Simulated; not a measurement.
Abstraction of Cl: GeHCl3 + BF2 → GeHCl2 + BClF2

Species: GeHCl3 `[Cl][GeH]([Cl])[Cl]`, singlet; BF2 `F[B]F`, doublet; GeHCl2 `[Cl][GeH][Cl]`, doublet; BClF2 (chlorodifluoroborane) `FB(F)Cl`, singlet. A radical takes Cl: the energy is the difference in strength between the Ge–Cl bond broken and the B–Cl bond made.

Shapes, held fixed at every level: PBE0-D4/def2-TZVP. Programs: an electronic-structure code. The zero-point and thermal change to 298 K, harmonic and unscaled (PBE0-D4/def2-TZVP), is +1.0 kJ/mol.

```csv
level,kind,ΔH(298 K) (kJ/mol),less CCSD(T)/def2-TZVPP,core time (sum over the molecules)
HF/def2-SVP,Hartree–Fock,-110.3,-0.8,–
r2SCAN-D4/def2-TZVPP,meta-GGA,-113.4,-3.9,38 s
r2SCAN0-D4/def2-TZVPP,global hybrid,-111.3,-1.8,44 s
wB97X-V/def2-TZVPP,range-separated hybrid,-113.2,-3.7,58 s
B2PLYP/def2-TZVPP,double hybrid,-116.5,-7.0,38 s
CCSD(T)/def2-SVP,coupled cluster or CI,-126.6,-17.1,29 s
CCSD/def2-TZVPP,coupled cluster or CI,-109.4,+0.1,–
CCSD(T)/def2-TZVPP,coupled cluster or CI,-109.5,0.0,3.9 min
```

The highest level, CCSD(T)/def2-TZVPP, gives ΔH(298 K) = -109.5 kJ/mol; the levels span -126.6 to -109.4. The column of differences is taken from that level and isn't an error. No measured value is set beside it here. Open shells run unrestricted. Relativity is left out for Ge. Outer-core shells of Ge are correlated, in sets that cover them unevenly. Core time is wall time times threads, on shared x86 and Arm servers, and rough.

Timing: 28 timed runs behind this (inputs of 3 to 5 atoms) took 0.55 s to 2.7 min of wall time each (median 6 s), on 2 threads (processor not recorded), plus one NVIDIA H100 GPU for one of the runs. Some GPUs were shared with other jobs. The program was a development build.
